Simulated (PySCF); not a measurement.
PySCF input file for GeFCl3, SMILES [Cl][Ge]([Cl])([Cl])[F], ωB97X/def2-TZVP. Coordinates come from a B3LYP-D3(BJ)/def2-SVP optimisation.

```python
import numpy as np
from pyscf import gto, scf, dft, lo
from pyscf.data import radii
from pyscf.prop.polarizability import rks as pol

mol = gto.M(
    atom='''
    F     0.00000000   -0.00000000    1.91816172
    Ge    0.00000000   -0.00000000    0.19287149
    Cl    1.75851027    1.01527638   -0.45951653
    Cl   -1.75851027    1.01527638   -0.45951653
    Cl   -0.00000001   -2.03055275   -0.45951653
    ''',
    basis='def2-TZVP',
    charge=0,
    spin=0,
    symmetry=True,
    max_memory=1600,
    verbose=4,
)
mf = dft.RKS(mol, xc='wb97x').density_fit(auxbasis='def2-universal-jkfit')
mf.grids.level = 3
mf.conv_tol = 1e-10
mf.max_cycle = 100
mf.kernel()
mf.analyze()

dm = mf.make_rdm1()
dma, dmb = (dm[0], dm[1]) if dm.ndim == 3 else (dm / 2, dm / 2)
S, Zs, sl = mol.intor('int1e_ovlp'), mol.atom_charges(), mol.aoslice_by_atom()[:, 2:]
def atom_sum(d, blocks=sl):
    return np.array([d[p0:p1].sum() for p0, p1 in blocks])
pop = {'Mulliken': (atom_sum(np.diag(dma @ S)), atom_sum(np.diag(dmb @ S)))}
for name, c in (('lowdin', lo.orth_ao(mol, 'lowdin', pre_orth_ao=None)), ('meta_lowdin', lo.orth_ao(mol, 'meta_lowdin'))):
    c = S @ c
    pop[name] = (atom_sum(np.diag(c.T @ dma @ c)), atom_sum(np.diag(c.T @ dmb @ c)))
orbo = mf.mo_coeff[:, mf.mo_occ > 0]
c = S @ lo.vec_lowdin(lo.iao.iao(mol, orbo), S)
ref = lo.iao.reference_mol(mol).aoslice_by_atom()[:, 2:]
pop['IAO'] = (atom_sum(np.diag(c.T @ dma @ c), ref), atom_sum(np.diag(c.T @ dmb @ c), ref))
for name, (a, b) in pop.items():
    print(name, 'charges', (Zs - a - b).round(4), 'spin', (a - b).round(4))
PS, RS = (dma + dmb) @ S, (dma - dmb) @ S
mayer = np.array([[(PS[a:b, c:d] * PS[c:d, a:b].T + RS[a:b, c:d] * RS[c:d, a:b].T).sum() for c, d in sl] for a, b in sl])
c = S @ lo.orth_ao(mol, 'lowdin', pre_orth_ao=None)
wa, wb = c.T @ dma @ c, c.T @ dmb @ c
wiberg = np.array([[2 * (wa[a:b, e:f]**2 + wb[a:b, e:f]**2).sum() for e, f in sl] for a, b in sl])
for i in range(mol.natm):
    for j in range(i):
        if max(mayer[i, j], wiberg[i, j]) > 0.1:
            print(f'bond order {mol.atom_symbol(j)}{j + 1}-{mol.atom_symbol(i)}{i + 1}: Mayer {mayer[i, j]:.3f}, Wiberg (Lowdin) {wiberg[i, j]:.3f}')
# multipoles about the centre of nuclear charge
Zn = np.array([gto.charge(mol.atom_pure_symbol(i)) for i in range(mol.natm)])
O = Zn @ mol.atom_coords() / Zn.sum()
R = mol.atom_coords() - O
with mol.with_common_orig(O):
    r, rr = mol.intor('int1e_r'), mol.intor('int1e_rr').reshape(3, 3, mol.nao, mol.nao)
dip = (Zs @ R - np.einsum('xij,ij->x', r, dma + dmb)) * 2.541746473
q2 = np.einsum('a,ax,ay->xy', Zs, R, R) - np.einsum('xyij,ij->xy', rr, dma + dmb)
quad = (1.5 * q2 - 0.5 * np.trace(q2) * np.eye(3)) * 1.3450342
print('dipole / D', dip.round(4), 'traceless quadrupole (Buckingham) / D A', quad.round(4))
# charges fitted to the electrostatic potential on shells of 1.4 to 2.0 van der Waals radii
rv = radii.VDW[Zn]
leb = dft.LebedevGrid.MakeAngularGrid(50)[:, :3]
pts = np.vstack([p for s in (1.4, 1.6, 1.8, 2.0) for i in range(mol.natm) for p in [mol.atom_coord(i) + s * rv[i] * leb]
                 for p in [p[(np.linalg.norm(p[:, None] - mol.atom_coords(), axis=2) >= s * rv - 1e-6).all(1)]]])
A = 1 / np.linalg.norm(pts[:, None] - mol.atom_coords(), axis=2)
V = A @ Zs - np.hstack([np.einsum('gij,ij->g', mol.intor('int1e_grids', grids=p), dma + dmb) for p in np.array_split(pts, 40)])
n = mol.natm
esp = np.linalg.solve(np.block([[A.T @ A, np.ones((n, 1))], [np.ones((1, n)), np.zeros((1, 1))]]), np.r_[A.T @ V, mol.charge])[:n]
print('ESP charges', esp.round(4))
p = pol.Polarizability(mf)
p.max_cycle_cphf = 60
try:
    alpha = p.polarizability()
except RuntimeError as err:
    print('polarisability failed:', err)
```

Log of the run:

```
PySCF version 2.14.0

[INPUT] verbose = 4
[INPUT] num. atoms = 5
[INPUT] num. electrons = 92
[INPUT] charge = 0
[INPUT] spin (= nelec alpha-beta = 2S) = 0
[INPUT] symmetry True subgroup None
[INPUT] Mole.unit = angstrom
[INPUT] Symbol           X                Y                Z      unit          X                Y                Z       unit  Magmom
[INPUT]  1 F      0.000000000000   0.000000000000   1.918161720000 AA    0.000000000000   0.000000000000   3.624800313425 Bohr   0.0
[INPUT]  2 Ge     0.000000000000   0.000000000000   0.192871490000 AA    0.000000000000   0.000000000000   0.364474293337 Bohr   0.0
[INPUT]  3 Cl     1.758510270000   1.015276380000  -0.459516530000 AA    3.323102797535   1.918594298940  -0.868360391410 Bohr   0.0
[INPUT]  4 Cl    -1.758510270000   1.015276380000  -0.459516530000 AA   -3.323102797535   1.918594298940  -0.868360391410 Bohr   0.0
[INPUT]  5 Cl    -0.000000010000  -2.030552750000  -0.459516530000 AA   -0.000000018897  -3.837188578982  -0.868360391410 Bohr   0.0

nuclear repulsion = 701.39282326681
point group symmetry = C3v, use subgroup Cs
symmetry origin: [-3.49188523e-09  3.49188520e-09  2.67026521e-09]
symmetry axis x: [-1.15473085e-10  1.00000000e+00 -1.30051615e-09]
symmetry axis y: [-1.30051608e-09  1.30051615e-09  1.00000000e+00]
symmetry axis z: [1.00000000e+00 1.15473087e-10 1.30051608e-09]
num. orbitals of irrep A' = 115
num. orbitals of irrep A" = 75
number of shells = 66
number of NR pGTOs = 335
number of NR cGTOs = 190
basis = def2-TZVP
ecp = {}


[settings echo left out]
init E= -3557.42568743224
HOMO (A") = -0.426774503818094  LUMO (A') = -0.0833748713601565  gap/eV = 9.34438
cycle= 1 E= -3557.54898001074  delta_E= -0.123  |g|= 1.05  |ddm|= 2.11
HOMO (A') = -0.452135877608099  LUMO (A') = -0.0813025703847785  gap/eV = 10.09089
cycle= 2 E= -3557.50165017274  delta_E= 0.0473  |g|= 1.33  |ddm|= 1.29
HOMO (A") = -0.450534247531116  LUMO (A') = -0.0225339714445525  gap/eV = 11.64648
cycle= 3 E= -3557.72198684666  delta_E= -0.22  |g|= 0.0791  |ddm|= 0.624
HOMO (A") = -0.452779579492161  LUMO (A') = -0.0104099474207473  gap/eV = 12.03749
cycle= 4 E= -3557.7230021077  delta_E= -0.00102  |g|= 0.0473  |ddm|= 0.0716
HOMO (A") = -0.451830287039635  LUMO (A') = -0.00961255357780288  gap/eV = 12.03336
cycle= 5 E= -3557.72332213589  delta_E= -0.00032  |g|= 0.00605  |ddm|= 0.0229
HOMO (A") = -0.451582903597015  LUMO (A') = -0.00955013311534003  gap/eV = 12.02832
cycle= 6 E= -3557.72333517936  delta_E= -1.3e-05  |g|= 0.00257  |ddm|= 0.00839
HOMO (A") = -0.451606415841506  LUMO (A') = -0.00936583337173147  gap/eV = 12.03398
cycle= 7 E= -3557.7233368199  delta_E= -1.64e-06  |g|= 0.000546  |ddm|= 0.00268
HOMO (A") = -0.45163558483686  LUMO (A') = -0.00939983251248577  gap/eV = 12.03385
cycle= 8 E= -3557.72333694995  delta_E= -1.3e-07  |g|= 9.19e-05  |ddm|= 0.000774
HOMO (A") = -0.451631154727441  LUMO (A') = -0.00938442247441884  gap/eV = 12.03415
cycle= 9 E= -3557.72333695597  delta_E= -6.03e-09  |g|= 3.43e-05  |ddm|= 0.000188
HOMO (A") = -0.451634154686494  LUMO (A') = -0.00938651926252732  gap/eV = 12.03417
cycle= 10 E= -3557.72333695641  delta_E= -4.35e-10  |g|= 7.46e-06  |ddm|= 4.56e-05
HOMO (A") = -0.451633673674208  LUMO (A') = -0.00938657381125552  gap/eV = 12.03416
cycle= 11 E= -3557.72333695643  delta_E= -2.46e-11  |g|= 1.62e-06  |ddm|= 1.61e-05
HOMO (A") = -0.451633716314221  LUMO (A') = -0.00938653626567287  gap/eV = 12.03416
Extra cycle  E= -3557.72333695644  delta_E= -4.55e-12  |g|= 1.18e-06  |ddm|= 2.44e-06
converged SCF energy = -3557.72333695644
**** SCF Summaries ****
Total Energy =                       -3557.723336956437834
Nuclear Repulsion Energy =             701.392823266810069
One-electron Energy =                -6337.928217906801365
Two-electron Energy =                 2078.812057683553121
Two-electron Coulomb Energy =         2253.254257817345660
DFT Exchange-Correlation Energy =     -174.442200133792539
HOMO-LUMO gap [eV] =                    12.034158732557472
Wave-function symmetry = A'
occupancy for each irrep:     A'   A"
                              30   16
**** MO energy ****
MO #1 (A' #1), energy= -398.679917017284 occ= 2
MO #2 (A' #2), energy= -101.529926570784 occ= 2
MO #3 (A' #3), energy= -101.52992485463 occ= 2
MO #4 (A" #1), energy= -101.52992447012 occ= 2
MO #5 (A' #4), energy= -49.9254604444322 occ= 2
MO #6 (A" #2), energy= -44.4477265016767 occ= 2
MO #7 (A' #5), energy= -44.4477264734249 occ= 2
MO #8 (A' #6), energy= -44.4473613584226 occ= 2
MO #9 (A' #7), energy= -24.7521545661464 occ= 2
MO #10 (A' #8), energy= -9.57989075093018 occ= 2
MO #11 (A" #3), energy= -9.57988943321216 occ= 2
MO #12 (A' #9), energy= -9.57988235265959 occ= 2
MO #13 (A' #10), energy= -7.33944706100828 occ= 2
MO #14 (A" #4), energy= -7.33944492286343 occ= 2
MO #15 (A' #11), energy= -7.33944263536232 occ= 2
MO #16 (A' #12), energy= -7.33219719793161 occ= 2
MO #17 (A" #5), energy= -7.33219635825892 occ= 2
[...]
MO #186 (A" #74), energy= 11.0900922533107 occ= 0
MO #187 (A' #113), energy= 25.0767071431787 occ= 0
MO #188 (A" #75), energy= 25.0767077343633 occ= 0
MO #189 (A' #114), energy= 25.1385238330465 occ= 0
MO #190 (A' #115), energy= 56.9394356473705 occ= 0
 ** Mulliken pop on meta-lowdin orthogonal AOs  **
 ** Mulliken pop  **
pop of  0 F 1s            1.99997
pop of  0 F 2s            1.87087
pop of  0 F 3s            0.00254
pop of  0 F 4s            0.00045
pop of  0 F 5s            0.00003
pop of  0 F 2px           1.93790
pop of  0 F 2py           1.93790
pop of  0 F 2pz           1.71725
pop of  0 F 3px           0.00205
pop of  0 F 3py           0.00205
pop of  0 F 3pz           0.00046
pop of  0 F 4px           0.00020
pop of  0 F 4py           0.00020
pop of  0 F 4pz           0.00083
pop of  0 F 3dxy          0.00001
pop of  0 F 3dyz          0.00150
pop of  0 F 3dz^2         0.00360
pop of  0 F 3dxz          0.00150
pop of  0 F 3dx2-y2       0.00001
pop of  0 F 4dxy          0.00000
pop of  0 F 4dyz          0.00020
pop of  0 F 4dz^2         0.00064
pop of  0 F 4dxz          0.00020
pop of  0 F 4dx2-y2       0.00000
pop of  0 F 4f-3          0.00000
pop of  0 F 4f-2          0.00000
pop of  0 F 4f-1          0.00005
pop of  0 F 4f+0          0.00012
pop of  0 F 4f+1          0.00005
pop of  0 F 4f+2          0.00000
pop of  0 F 4f+3          0.00000
pop of  1 Ge 1s           1.99998
pop of  1 Ge 2s           1.99968
pop of  1 Ge 3s           1.99897
pop of  1 Ge 4s           0.95809
pop of  1 Ge 5s           0.01242
pop of  1 Ge 6s           0.00111
pop of  1 Ge 2px          1.99995
pop of  1 Ge 2py          1.99995
pop of  1 Ge 2pz          1.99995
pop of  1 Ge 3px          1.99978
pop of  1 Ge 3py          1.99978
pop of  1 Ge 3pz          1.99978
pop of  1 Ge 4px          0.60747
pop of  1 Ge 4py          0.60747
pop of  1 Ge 4pz          0.49047
pop of  1 Ge 5px          0.01806
pop of  1 Ge 5py          0.01806
pop of  1 Ge 5pz          0.01543
pop of  1 Ge 6px          0.00050
pop of  1 Ge 6py          0.00050
pop of  1 Ge 6pz          0.00025
pop of  1 Ge 3dxy         1.99945
pop of  1 Ge 3dyz         1.99965
pop of  1 Ge 3dz^2        1.99925
pop of  1 Ge 3dxz         1.99965
pop of  1 Ge 3dx2-y2      1.99945
pop of  1 Ge 4dxy         0.00713
pop of  1 Ge 4dyz         0.00801
pop of  1 Ge 4dz^2        0.00707
pop of  1 Ge 4dxz         0.00801
pop of  1 Ge 4dx2-y2      0.00713
pop of  1 Ge 5dxy         0.00268
pop of  1 Ge 5dyz         0.00370
pop of  1 Ge 5dz^2        0.00192
pop of  1 Ge 5dxz         0.00370
pop of  1 Ge 5dx2-y2      0.00268
pop of  1 Ge 6dxy         0.00112
pop of  1 Ge 6dyz         0.00052
pop of  1 Ge 6dz^2        0.00085
pop of  1 Ge 6dxz         0.00052
pop of  1 Ge 6dx2-y2      0.00112
pop of  1 Ge 4f-3         0.00199
pop of  1 Ge 4f-2         0.00073
pop of  1 Ge 4f-1         0.00244
pop of  1 Ge 4f+0         0.00166
pop of  1 Ge 4f+1         0.00244
pop of  1 Ge 4f+2         0.00073
pop of  1 Ge 4f+3         0.00221
pop of  2 Cl 1s           1.99999
pop of  2 Cl 2s           1.99973
pop of  2 Cl 3s           1.86699
pop of  2 Cl 4s           0.00149
pop of  2 Cl 5s           0.00018
pop of  2 Cl 2px          1.99991
pop of  2 Cl 2py          1.99993
pop of  2 Cl 2pz          1.99993
pop of  2 Cl 3px          1.62474
pop of  2 Cl 3py          1.83100
pop of  2 Cl 3pz          1.88888
pop of  2 Cl 4px          0.00246
pop of  2 Cl 4py          0.00178
pop of  2 Cl 4pz          0.00121
pop of  2 Cl 5px          0.00033
pop of  2 Cl 5py          0.00018
pop of  2 Cl 5pz          0.00014
pop of  2 Cl 6px          0.00014
pop of  2 Cl 6py          0.00012
pop of  2 Cl 6pz          0.00009
pop of  2 Cl 3dxy         0.00680
pop of  2 Cl 3dyz         0.00172
pop of  2 Cl 3dz^2        0.00254
pop of  2 Cl 3dxz         0.00437
pop of  2 Cl 3dx2-y2      0.00451
pop of  2 Cl 4dxy         0.00035
pop of  2 Cl 4dyz         0.00012
pop of  2 Cl 4dz^2        0.00019
pop of  2 Cl 4dxz         0.00027
pop of  2 Cl 4dx2-y2      0.00035
pop of  2 Cl 4f-3         0.00041
pop of  2 Cl 4f-2         0.00027
pop of  2 Cl 4f-1         0.00008
pop of  2 Cl 4f+0         0.00017
pop of  2 Cl 4f+1         0.00021
pop of  2 Cl 4f+2         0.00014
pop of  2 Cl 4f+3         0.00027
pop of  3 Cl 1s           1.99999
pop of  3 Cl 2s           1.99973
pop of  3 Cl 3s           1.86699
pop of  3 Cl 4s           0.00149
pop of  3 Cl 5s           0.00018
pop of  3 Cl 2px          1.99991
pop of  3 Cl 2py          1.99993
pop of  3 Cl 2pz          1.99993
pop of  3 Cl 3px          1.62474
pop of  3 Cl 3py          1.83100
pop of  3 Cl 3pz          1.88888
pop of  3 Cl 4px          0.00246
pop of  3 Cl 4py          0.00178
pop of  3 Cl 4pz          0.00121
pop of  3 Cl 5px          0.00033
pop of  3 Cl 5py          0.00018
pop of  3 Cl 5pz          0.00014
pop of  3 Cl 6px          0.00014
pop of  3 Cl 6py          0.00012
pop of  3 Cl 6pz          0.00009
pop of  3 Cl 3dxy         0.00680
pop of  3 Cl 3dyz         0.00172
pop of  3 Cl 3dz^2        0.00254
pop of  3 Cl 3dxz         0.00437
pop of  3 Cl 3dx2-y2      0.00451
pop of  3 Cl 4dxy         0.00035
pop of  3 Cl 4dyz         0.00012
pop of  3 Cl 4dz^2        0.00019
pop of  3 Cl 4dxz         0.00027
pop of  3 Cl 4dx2-y2      0.00035
pop of  3 Cl 4f-3         0.00041
pop of  3 Cl 4f-2         0.00027
pop of  3 Cl 4f-1         0.00008
pop of  3 Cl 4f+0         0.00017
pop of  3 Cl 4f+1         0.00021
pop of  3 Cl 4f+2         0.00014
pop of  3 Cl 4f+3         0.00027
pop of  4 Cl 1s           1.99999
pop of  4 Cl 2s           1.99973
pop of  4 Cl 3s           1.86699
pop of  4 Cl 4s           0.00149
pop of  4 Cl 5s           0.00018
pop of  4 Cl 2px          1.99993
pop of  4 Cl 2py          1.99991
pop of  4 Cl 2pz          1.99993
pop of  4 Cl 3px          1.93413
pop of  4 Cl 3py          1.52161
pop of  4 Cl 3pz          1.88888
pop of  4 Cl 4px          0.00144
pop of  4 Cl 4py          0.00279
pop of  4 Cl 4pz          0.00121
pop of  4 Cl 5px          0.00010
pop of  4 Cl 5py          0.00040
pop of  4 Cl 5pz          0.00014
pop of  4 Cl 6px          0.00011
pop of  4 Cl 6py          0.00015
pop of  4 Cl 6pz          0.00009
pop of  4 Cl 3dxy         0.00337
pop of  4 Cl 3dyz         0.00569
pop of  4 Cl 3dz^2        0.00254
pop of  4 Cl 3dxz         0.00040
pop of  4 Cl 3dx2-y2      0.00794
pop of  4 Cl 4dxy         0.00035
pop of  4 Cl 4dyz         0.00035
pop of  4 Cl 4dz^2        0.00019
pop of  4 Cl 4dxz         0.00005
pop of  4 Cl 4dx2-y2      0.00035
pop of  4 Cl 4f-3         0.00041
pop of  4 Cl 4f-2         0.00008
pop of  4 Cl 4f-1         0.00027
pop of  4 Cl 4f+0         0.00017
pop of  4 Cl 4f+1         0.00001
pop of  4 Cl 4f+2         0.00034
pop of  4 Cl 4f+3         0.00027
 [note: PySCF takes these on meta-Lowdin orbitals]
 ** Mulliken atomic charges  **
charge of    0F =     -0.48059
charge of    1Ge =      1.20654
charge of    2Cl =     -0.24198
charge of    3Cl =     -0.24198
charge of    4Cl =     -0.24198
Dipole moment(X, Y, Z, Debye):  0.00000, -0.00002, -0.89790
Mulliken charges [-0.3258  0.9386 -0.2043 -0.2043 -0.2043] spin [0. 0. 0. 0. 0.]
lowdin charges [-0.1134 -0.4017  0.1717  0.1717  0.1717] spin [0. 0. 0. 0. 0.]
meta_lowdin charges [-0.4806  1.2065 -0.242  -0.242  -0.242 ] spin [0. 0. 0. 0. 0.]
IAO charges [-0.5022  1.2705 -0.2561 -0.2561 -0.2561] spin [0. 0. 0. 0. 0.]
bond order F1-Ge2: Mayer 1.013, Wiberg (Lowdin) 1.511
bond order Ge2-Cl3: Mayer 1.129, Wiberg (Lowdin) 1.731
bond order Ge2-Cl4: Mayer 1.129, Wiberg (Lowdin) 1.731
bond order Ge2-Cl5: Mayer 1.129, Wiberg (Lowdin) 1.731
dipole / D [ 0.     -0.     -0.8979] traceless quadrupole (Buckingham) / D A [[ 1.6653e+00 -0.0000e+00 -0.0000e+00]
 [-0.0000e+00  1.6657e+00  1.0000e-04]
 [-0.0000e+00  1.0000e-04 -3.3310e+00]]
ESP charges [-0.1252  0.1485 -0.0084 -0.0084 -0.0064]
Isotropic polarizability 60.6053305812
Polarizability anisotropy 18.2461714576
```

The calculation finished and met its thresholds.
